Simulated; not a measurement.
A set of 12 reactions (ligand exchange), with CCSD(T)/CBS values in kJ/mol:

```json
{"reaction": "`CN[BH][GeH3]` + `N[SiH](O)O` → `O[SiH](O)[NH][GeH3]` + `BNC`", "ΔE": "-13.5"}
{"reaction": "`C=C[SiH2][S][GeH3]` + HCl → `C=C[SiH2]Cl` + `[SH][GeH3]`", "ΔE": "-27.2"}
{"reaction": "`B[CH2][AlH][CH3]` + `B[SeH]` → `B[Se][AlH][CH3]` + `BC`", "ΔE": "-91.7"}
{"reaction": "`[SiH3]C#[C][GeH3]` + `NC1=C[SiH2]1` → `[GeH3][NH]C1=C[SiH2]1` + `C#C[SiH3]`", "ΔE": "6.7"}
{"reaction": "`[CH3][GaH][CH3]` + CH₃OH → `C[O][GaH][CH3]` + CH₄", "ΔE": "-85.8"}
{"reaction": "`[SiH3]C([SiH3])S` + `N=C(O)[SiH3]` → `N=C([SiH3])O[SiH3]` + `[SiH3]CS`", "ΔE": "-78.8"}
{"reaction": "`F[SiH2]C[SiH2]Cl` + `[SiH3]P` → `F[SiH2]P[SiH3]` + `C[SiH2]Cl`", "ΔE": "-17.1"}
{"reaction": "`[F][Ga]([Cl])[GeH3]` + HBr → `[F][Ga]([Cl])[Br]` + GeH₄", "ΔE": "-62.7"}
{"reaction": "`[F][Al]([F])[CH]1CC1` + CH₃SH → `C[S][Al]([F])[F]` + `C1CC1`", "ΔE": "-92.3"}
{"reaction": "`C/N=C(\\C)[SiH3]` + `NBO` → `OBN[SiH3]` + `C/C=N/C`", "ΔE": "-71.6"}
{"reaction": "`F[SiH2]C[SiH2]Cl` + `O[SiH3]` → `F[SiH2]O[SiH3]` + `C[SiH2]Cl`", "ΔE": "-121.9"}
{"reaction": "`C[SiH](C)[GeH3]` + `[NH2][AlH2]` → `C[SiH](C)[NH][AlH2]` + GeH₄", "ΔE": "-44.8"}
```

Gas-phase electronic energies from the program, PBE0-D4/def2-TZVP geometries. CCSD(T)/CBS adds triple-zeta CCSD(T) − MP2 to the extrapolated MP2 energy (def2 sets, frozen cores). This one scheme is used for every species. Double bonds are as drawn, so ΔE can hold a change between cis and trans. Functionals use def2-TZVPP. For Br, Ga, Ge, Se outer-core shells are correlated without core-valence functions, which leaves a few kJ/mol of doubt a bond. Scalar relativity is left out up to krypton. Each species was taken in one conformer, which may not be the lowest. Close contacts that the SMILES don't draw, and that count in the energies: H···Al 1.94 Å in `B[Se][AlH][CH3]`.

Task: Give the mean, mean absolute and largest difference (level minus CCSD(T)/CBS, kJ/mol) for: PBE-D4, r2SCAN-D4, PBE0-D4, ωB97X-V, ωB97M-V, PBE, r2SCAN, PBE0, HF/def2-TZVPP, MP2/def2-TZVPP, SCS-MP2/def2-TZVPP, SCS-MP2/def2-QZVPP, HF/CBS(def2), CCSD/CBS(def2). (Estimate.)

Result: The calculation gave: 
```json
{"level": "PBE-D4", "mean": "6.3", "mean absolute": "7.8", "largest": "13.9"}
{"level": "r2SCAN-D4", "mean": "-0.3", "mean absolute": "3.0", "largest": "-7.2"}
{"level": "PBE0-D4", "mean": "3.6", "mean absolute": "4.8", "largest": "8.6"}
{"level": "ωB97X-V", "mean": "-0.5", "mean absolute": "2.4", "largest": "7.0"}
{"level": "ωB97M-V", "mean": "0.4", "mean absolute": "2.3", "largest": "6.9"}
{"level": "PBE", "mean": "5.9", "mean absolute": "8.1", "largest": "15.4"}
{"level": "r2SCAN", "mean": "-0.5", "mean absolute": "3.2", "largest": "-6.6"}
{"level": "PBE0", "mean": "3.1", "mean absolute": "5.3", "largest": "9.9"}
{"level": "HF/def2-TZVPP", "mean": "-11.6", "mean absolute": "15.5", "largest": "-25.7"}
{"level": "MP2/def2-TZVPP", "mean": "-1.9", "mean absolute": "2.8", "largest": "-7.8"}
{"level": "SCS-MP2/def2-TZVPP", "mean": "-3.6", "mean absolute": "5.4", "largest": "-11.6"}
{"level": "SCS-MP2/def2-QZVPP", "mean": "-3.8", "mean absolute": "4.5", "largest": "-10.2"}
{"level": "HF/CBS(def2)", "mean": "-12.4", "mean absolute": "16.3", "largest": "-27.0"}
{"level": "CCSD/CBS(def2)", "mean": "-1.0", "mean absolute": "1.9", "largest": "-4.2"}
```

The largest T1 diagnostic in the set is 0.014, for `N=C(O)[SiH3]` (customary mark 0.02).

CCSD(T)/CBS is a level of theory with its own doubt, and the functionals carry their triple-zeta basis error, so these figures describe this set and don't rank the functionals.

Wall times of runs on species here (2 to 15 atoms): PBE-D4/def2-TZVPP single point (45 runs), 0.25 to 6 s each on 2 to 4 threads, plus one NVIDIA H100 GPU for 3 of the runs; r2SCAN-D4/def2-TZVPP single point (45 runs), 0.6 to 12 s each on 2 to 4 threads, plus one NVIDIA H100 GPU for 3 of the runs; wB97X-V/def2-TZVPP single point (45 runs), 0.6 to 19 s each on 2 to 4 threads, plus one NVIDIA H100 GPU for 3 of the runs; CCSD(T)/def2-QZVPP single point (12 runs), 0.95 s to 3.2 min each on 2 to 4 threads, plus one NVIDIA H100 GPU for 4 of the runs; MP2/def2-QZVPP single point (33 runs), 4.3 to 43 s each on 2 to 4 threads, plus one NVIDIA H100 GPU for 3 of the runs; PBE0-D4/def2-TZVP vibrational analysis (36 runs), 1.5 s to 4.4 min each on 2 to 4 threads, plus one NVIDIA H100 GPU for one of the runs. They ran on various AMD EPYC, Arm Neoverse and Intel Xeon processors (where recorded). Some hosts and some GPUs were shared, so the times are rough. The program was a development build.
